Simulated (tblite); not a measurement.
Compound: C₄H₆BNO₃.
SMILES with atom numbers: `[CH3:1][O:2][B:3]1[O:4][CH2:5][C@@H:6]([C:7]#[N:8])[O:9]1` (hydrogens: H10, H11, H12 on C1; H13, H14 on C5; H15 on C6)

Computed with GFN2-xTB (tblite), gas phase: L-BFGS steps from a force-field or distance-geometry start until the largest atomic force falls under 0.01 eV/Å.

Step 0: E = -761.3925 eV
```
atom  x, y, z in Å  |  force x, y, z in eV/Å
C1     -2.8658    0.1995    0.0891   -2.067   0.239   0.197
O2     -1.7437   -0.6060   -0.0919    2.222   2.693   0.243
B3     -0.5377    0.2501   -0.0861   -0.231  -2.398  -0.576
O4      0.1578    0.4646   -1.3489   -0.829  -0.727   2.508
C5      1.3658   -0.1969   -1.0557    1.066   0.342  -1.467
C6      1.4730   -0.3699    0.4672    1.607   0.259   0.795
C7      2.6885    0.2796    0.9957    1.998   0.904   0.854
N8      3.6464    0.7893    1.4209   -2.424  -1.255  -1.094
O9      0.3525    0.2135    1.0537   -1.794   0.001  -1.810
H10    -2.8567    0.7371    1.0719    0.114  -0.215  -0.715
H11    -2.9999    0.9202   -0.7545    0.162  -0.285   0.601
H12    -3.7764   -0.4520    0.0972    0.682   0.245  -0.036
H13     1.3736   -1.1865   -1.5572   -0.080   0.364   0.161
H14     2.2077    0.4074   -1.4836   -0.444  -0.321   0.330
H15     1.5107   -1.4421    0.7357    0.018   0.155   0.009
```

Step 1: E = -761.6955 eV
```
atom  x, y, z in Å  |  force x, y, z in eV/Å
C1     -2.8954    0.2029    0.0919   -0.357   0.205   0.050
O2     -1.7120   -0.5675   -0.0884    0.489   2.179   0.262
B3     -0.5410    0.2158   -0.0943   -0.069  -1.648  -0.303
O4      0.1460    0.4542   -1.3131   -0.166  -0.729   1.276
C5      1.3810   -0.1920   -1.0767    0.242   0.156  -0.033
C6      1.4960   -0.3662    0.4786    0.872   0.566   0.273
C7      2.7170    0.2925    1.0079   -7.320  -3.967  -3.118
N8      3.6117    0.7714    1.4053    6.614   3.563   2.888
O9      0.3268    0.2135    1.0278   -0.470  -0.416  -1.186
H10    -2.8551    0.7340    1.0617   -0.046  -0.067  -0.420
H11    -2.9976    0.9161   -0.7459   -0.026  -0.110   0.386
H12    -3.7666   -0.4485    0.0967    0.117  -0.259  -0.041
H13     1.3725   -1.1813   -1.5549   -0.026   0.173  -0.016
H14     2.2013    0.4028   -1.4789    0.036   0.134  -0.080
H15     1.5110   -1.4399    0.7358    0.108   0.220   0.064
```

Step 2: E = -761.8433 eV
```
atom  x, y, z in Å  |  force x, y, z in eV/Å
C1     -2.9374    0.2095    0.0961    1.958   0.424  -0.137
O2     -1.6657   -0.4951   -0.0812   -3.555   0.197   0.287
B3     -0.5460    0.1544   -0.1081    1.245   0.271   0.255
O4      0.1289    0.4332   -1.2534    1.252  -0.557  -1.325
C5      1.4032   -0.1840   -1.1042   -1.267  -0.261   1.528
C6      1.5348   -0.3555    0.4961   -2.098  -0.337  -1.066
C7      2.6786    0.2683    0.9916    3.465   1.976   1.826
N8      3.6350    0.7849    1.4148   -2.207  -1.196  -1.061
O9      0.2887    0.2092    0.9820    1.475  -0.894   0.480
H10    -2.8535    0.7293    1.0441   -0.258   0.210   0.145
H11    -2.9949    0.9097   -0.7308   -0.297   0.223  -0.037
H12    -3.7528   -0.4467    0.0956   -0.833  -1.147  -0.053
H13     1.3707   -1.1728   -1.5521    0.065  -0.100  -0.220
H14     2.1935    0.3983   -1.4736    0.890   0.937  -0.700
H15     1.5124   -1.4347    0.7367    0.165   0.252   0.077
```

Problem. Estimate the geometry and energy of step 3. (The exact step hangs on the optimiser's Hessian estimate; all steps are aligned on step 2, rigid shifts and turns removed.)

Solution. E = -762.1340 eV, largest force 1.196 eV/Å
```
atom  x, y, z in Å  |  force x, y, z in eV/Å
C1     -2.9086    0.2115    0.0938   -0.243   0.098   0.027
O2     -1.7083   -0.5095   -0.0803   -0.155   0.884   0.121
B3     -0.5345    0.1710   -0.1026   -0.197  -0.666  -0.040
O4      0.1442    0.4330   -1.2794    0.108  -0.526  -0.065
C5      1.3864   -0.1882   -1.0826    0.316   0.054   0.248
C6      1.5080   -0.3596    0.4826   -0.038   0.066  -0.183
C7      2.6908    0.2769    0.9996    0.905   0.543   0.562
N8      3.6353    0.7847    1.4144   -0.764  -0.412  -0.387
O9      0.3118    0.2018    0.9968    0.189  -0.578  -0.148
H10    -2.8563    0.7324    1.0496   -0.209   0.200   0.031
H11    -2.9983    0.9133   -0.7347   -0.236   0.214   0.043
H12    -3.7638   -0.4576    0.0954    0.083  -0.279  -0.040
H13     1.3717   -1.1758   -1.5549    0.061   0.055  -0.074
H14     2.2035    0.4079   -1.4814    0.037   0.204  -0.149
H15     1.5137   -1.4336    0.7373    0.142   0.143   0.054
```

The energy changes by -0.2907 eV. The first-order estimate −F·Δx gives -0.5801 eV and the mean of the old and new forces, exact on a quadratic surface, -0.2979 eV. The step makes an angle of 35° with the force vector and moves no atom by more than 0.045 Å.

The cost below is that of the whole relaxation. Time: 1.1 s wall. Hardware: Arm Neoverse N1, one thread, shared host with 64 logical CPUs at a one-minute load of 60.
